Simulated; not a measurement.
One change: `[OH][GeH2][CH2][GeH2][OH]` becomes `[OH][GeH2][CH2][SiH3]`.

PBE0-D4/def2-TZVP geometries, multiplicity 1. Each molecule was computed in one conformer, which needn't be the lowest.

Scalar relativity is left out up to krypton.

| property | `[OH][GeH2][CH2][GeH2][OH]` |
| --- | --- |
| LUMO energy (PBE0/def2-TZVPP) / eV | -0.06 |
| size of the dipole moment (PBE/def2-TZVPP) / D | 3.08 |
| HOMO energy (PBE0/def2-TZVPP) / eV | -7.90 |
| HOMO energy (ωB97M-V/def2-TZVPP) / eV | -10.23 |
| size of the dipole moment (ωB97M-V/def2-TZVPP) / D | 3.32 |
| HOMO–LUMO gap (B3LYP/def2-TZVPP) / eV | 7.30 |

Q: What does the change do to each property? (Estimate.)

A: the program gave:
```json
{"property": "LUMO energy (PBE0/def2-TZVPP) / eV", "`[OH][GeH2][CH2][SiH3]`": "0.19", "shift": "0.25"}
{"property": "size of the dipole moment (PBE/def2-TZVPP) / D", "`[OH][GeH2][CH2][SiH3]`": "1.39", "shift": "-1.69"}
{"property": "HOMO energy (PBE0/def2-TZVPP) / eV", "`[OH][GeH2][CH2][SiH3]`": "-8.20", "shift": "-0.30"}
{"property": "HOMO energy (ωB97M-V/def2-TZVPP) / eV", "`[OH][GeH2][CH2][SiH3]`": "-10.47", "shift": "-0.24"}
{"property": "size of the dipole moment (ωB97M-V/def2-TZVPP) / D", "`[OH][GeH2][CH2][SiH3]`": "1.52", "shift": "-1.80"}
{"property": "HOMO–LUMO gap (B3LYP/def2-TZVPP) / eV", "`[OH][GeH2][CH2][SiH3]`": "7.89", "shift": "0.59"}
```

With PBE0 the HOMO falls by 0.30 eV and the LUMO rises by 0.25 eV, so the gap widens by about 0.55 eV. PBE moves the HOMO by -0.37 eV and ωB97M-V by -0.24 eV. Dipoles are sizes alone; their direction can turn.

B3LYP here is the variant with VWN-RPA as its local correlation; programs differ in this.

Positive LUMOs are unbound, so they and the gaps depend on the basis.

Wall times of runs on species here (12 to 13 atoms): PBE0-D4/def2-TZVPP single point (2 runs), 1.4 to 14 s each on 2 to 4 threads, plus one NVIDIA H100 GPU for one of the runs; wB97M-V/def2-TZVPP single point (2 runs), 4.4 to 12 s each on 2 to 4 threads, plus one NVIDIA H100 GPU for one of the runs; PBE0-D4/def2-TZVP relaxation (2 runs), 14 s to 1.7 min each on 2 to 4 threads, plus one NVIDIA H100 GPU for one of the runs. They ran on AMD EPYC 7R13 or AMD EPYC 9R45. The hosts and some GPUs were shared with other jobs. The program was a development build.
